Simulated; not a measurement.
Method: PBE0-D3(BJ)/def2-TZVP. No frequencies were computed at this level; a stability line speaks of the orbitals, not of the geometry.

Input:
```yaml
crystal:
  periodic: [false, false, false]
  atoms:
    - { symbol: C, position_ang: [-0.112695, 0.379807, 0.0] }
    - { symbol: F, position_ang: [1.096159, -0.140071, -0.000004] }
    - { symbol: H, position_ang: [-0.983464, -0.239735, 0.000004] }
basis:
  gaussian: { orbitals: def2-tzvp }
hamiltonian:
  xc: pbe0
  dispersion: d3bj
relax:
  max_steps: 150
magnetization:
  spin_polarized: true
  initial_magnetization: 2
```

Output:

```
Functional definition: PBE0
380 factors; their error is unknown
mean field evaluation 1: about -3762.5676 eV, gradient 1.3e1 eV
mean field evaluation 2: about -3763.1079 eV, gradient 8.9e0 eV
mean field evaluation 4: about -3763.4849 eV, gradient 1.8e0 eV
mean field evaluation 8: about -3763.5091 eV, gradient 1.5e-2 eV
mean field -3763.50909408 eV, -138.3064082095 hartree, gradient 3.2e-5 eV, S^2 2.004423; 0 other end points of the search recorded, 0 dependent functions left out
reference -3763.50911365 eV, -138.3064089287 hartree; 9, 7 occupied and 59, 61 virtual orbitals, 380 factors
relax step   1: F+E_penalty+E_count = -3763.52167237 eV  Δ(F+E_penalty+E_count) = +0.000e0 eV  max|allowed force component| = 1.035e0 eV/Å  Δτ_max = 0.0000 Å  (26 SCF iters, accepted)
these checks for a lower state are left out or cut short: starts, cluster_reference, orbital_swaps, neighbouring_geometries, increment
380 factors; their error is unknown
mean field evaluation 16: about -3763.5042 eV, gradient 5.9e-1 eV
mean field -3763.51791458 eV, -138.3067323566 hartree, gradient 1.4e-5 eV, S^2 2.004399; 0 other end points of the search recorded, 0 dependent functions left out
reference -3763.51793421 eV, -138.3067330781 hartree; 9, 7 occupied and 59, 61 virtual orbitals, 380 factors
relax step   2: F+E_penalty+E_count = -3763.53049164 eV  Δ(F+E_penalty+E_count) = -8.819e-3 eV  max|allowed force component| = 3.628e-1 eV/Å  Δτ_max = 0.0084 Å  (32 SCF iters, accepted)
these checks for a lower state are left out or cut short: starts, cluster_reference, orbital_swaps, neighbouring_geometries, increment
380 factors; their error is unknown
mean field -3763.51905767 eV, -138.3067743647 hartree, gradient 1.4e-5 eV, S^2 2.004387; 0 other end points of the search recorded, 0 dependent functions left out
reference -3763.51907734 eV, -138.3067750876 hartree; 9, 7 occupied and 59, 61 virtual orbitals, 380 factors
relax step   3: F+E_penalty+E_count = -3763.53163464 eV  Δ(F+E_penalty+E_count) = -1.143e-3 eV  max|allowed force component| = 1.073e-2 eV/Å  Δτ_max = 0.0039 Å  (32 SCF iters, accepted)
these checks for a lower state are left out or cut short: starts, cluster_reference, orbital_swaps, neighbouring_geometries, increment
380 factors; their error is unknown
mean field evaluation 32: about -3763.5067 eV, gradient 1.6e-1 eV
mean field -3763.51906426 eV, -138.3067746069 hartree, gradient 5.8e-5 eV, S^2 2.004389; 0 other end points of the search recorded, 0 dependent functions left out
reference -3763.51908394 eV, -138.3067753299 hartree; 9, 7 occupied and 59, 61 virtual orbitals, 380 factors
relax step   4: F+E_penalty+E_count = -3763.53164104 eV  Δ(F+E_penalty+E_count) = -6.401e-6 eV  max|allowed force component| = 5.816e-3 eV/Å  Δτ_max = 0.0004 Å  (20 SCF iters, accepted)
380 factors; their error is unknown
mean field -3763.51906426 eV, -138.3067746069 hartree, gradient 5.8e-5 eV, S^2 2.004389; 1 other end points of the search recorded, 0 dependent functions left out
reference -3763.51908394 eV, -138.3067753299 hartree; 9, 7 occupied and 59, 61 virtual orbitals, 380 factors
Total energy: -3763.53166071 eV, -138.3072375179 hartree
Atom 0 at    -0.101660     0.379509    -0.000000 Å, force    -0.001099    -0.005816     0.000000 eV/Å
Atom 1 at     1.096743    -0.136632    -0.000004 Å, force     0.000808     0.002195    -0.000000 eV/Å
Atom 2 at    -0.995084    -0.242875     0.000004 Å, force     0.000292     0.003621    -0.000000 eV/Å
Dipole moment:    -0.197834    -0.089549     0.000001 e Å
```

Cost: about 3 core-seconds (a rough figure).
